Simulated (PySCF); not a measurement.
One of the candidates below gave these computed data.

All candidates are C2H11GeNSi.

- XPS: Si2p3/2 106.5, C1s 289.9, C1s 291.5, N1s 404.3, Si1s 1846.4 eV [ΔSCF SCAN, pcX-2 on the ionised atom, pcseg-1 elsewhere, spin-free X2C, 2p3/2 from a spin–orbit splitting computed afterwards within the 2p shell]
- Dipole: 0.52 D [CAM-B3LYP/def2-SVPD]
- Rotational structure: rotational constants A, B, C: 5.048, 0.977, 0.862 GHz [PBE0-D3(BJ)/def2-SVP]
- 13C NMR: chemical shifts (computed TMS as zero) by class: 34.0 (1 C), -7.9 (1 C) ppm [GIAO KT3/pcSseg-2]
- UV, strongest line: among the 10 lowest singlet transitions: S9 at 8.12 eV (153 nm, f = 0.220) [TDDFT CAM-B3LYP/def2-SVPD]
- Triplet: lowest triplet excitation (Tamm–Dancoff): 5.72 eV [TDA CAM-B3LYP/def2-SVPD]

Gas-phase values; electronic properties from PySCF, density fitting. Levels stand in brackets. Geometry: PBE0-D3(BJ)/def2-SVP, one conformer, isolated molecule. Relativistic effects, spin–orbit coupling among them, are left out (core-ionisation runs apart) although an element past zinc is present. Each NMR value is the plain mean over a class of atoms that symmetry, rotation or inversion makes alike.

Problem. Which candidate is it?
A. `CC[N]([SiH3])[GeH3]`
B. `CN[SiH2][CH2][GeH3]`
C. `CCN[SiH2][GeH3]`
D. `C[N](C)[GeH2][SiH3]`

Solution. B. It is `CN[SiH2][CH2][GeH3]`. Numbering: `[CH3:1][NH:2][SiH2:3][CH2:4][GeH3:5]`. 2 carbons fall into 2 classes; from least to most shielded: N-methyl carbon [C1] (34.0 ppm), sp3 carbon bound to silicon [C4] (-7.9 ppm). The core levels belong to: Si2p3/2 106.5 eV, SiH2 silicon [Si3]; C1s 289.9 eV, sp3 carbon bound to silicon [C4]; C1s 291.5 eV, N-methyl carbon [C1]; N1s 404.3 eV, silicon-bound nitrogen [N2]; Si1s 1846.4 eV, SiH2 silicon [Si3]. No core level of Ge was computed. The optimised geometry has point group C1 and is an asymmetric top. NMR values of atoms bound to Ge lack the spin–orbit term that these neighbours bring.

The others, at the same levels:
- `CCN[SiH2][GeH3]` fails: its computed 13C shifts are 46.5 (1 C), 22.2 (1 C) ppm, core binding energies are Si2p3/2 106.5, C1s 290.6, C1s 291.6, N1s 404.3, Si1s 1846.4 eV and rotational constant A is 4.150 GHz (against 5.048 GHz).
- `CC[N]([SiH3])[GeH3]` fails: its computed core binding energies are Si2p3/2 106.7, C1s 290.5, C1s 291.5, N1s 403.7, Si1s 1846.6 eV, rotational constant A is 2.704 GHz (against 5.048 GHz) and smallest rotational constant is 1.160 GHz (against 0.862 GHz).
- `C[N](C)[GeH2][SiH3]` fails: it has 1 carbon class against 2; its computed 13C shifts are 44.7 (2 C) ppm, core binding energies are Si2p3/2 106.3, C1s 291.3 (×2), N1s 404.0, Si1s 1846.0 eV and rotational constant A is 3.396 GHz (against 5.048 GHz).

Each candidate is one conformer, not necessarily the lowest. Dipoles, sizes and rotational constants follow the conformer. The torsions of the flexible species, by atom-mapped SMILES:
- `[CH3:1][NH:2][SiH2:3][CH2:4][GeH3:5]`: C1–N2–Si3–C4 172°, N2–Si3–C4–Ge5 58°
- `[CH3:1][CH2:2][NH:3][SiH2:4][GeH3:5]`: C1–C2–N3–Si4 82°, C2–N3–Si4–Ge5 49°
- `[CH3:1][CH2:2][N:3]([SiH3:4])[GeH3:5]`: C1–C2–N3–Si4 -91°
- `[CH3:1][N:2]([CH3:3])[GeH2:4][SiH3:5]`: C1–N2–Ge4–Si5 72°

Timing: 12 timed runs behind this (inputs of 16 atoms) took 37 s to 4.4 min of wall time each (median 91 s), on one thread of Arm Neoverse N1 or Arm Neoverse V2. Among them: KT3/pcSseg-2 NMR shielding (3 runs), 80 s to 2.6 min each; TDDFT CAM-B3LYP/def2-SVPD, 94 s; PBE0-D3(BJ)/def2-SVP geometry optimisation (4 runs), 99 s to 4.4 min each. This isn't a like-for-like benchmark. The hosts were shared with other jobs.
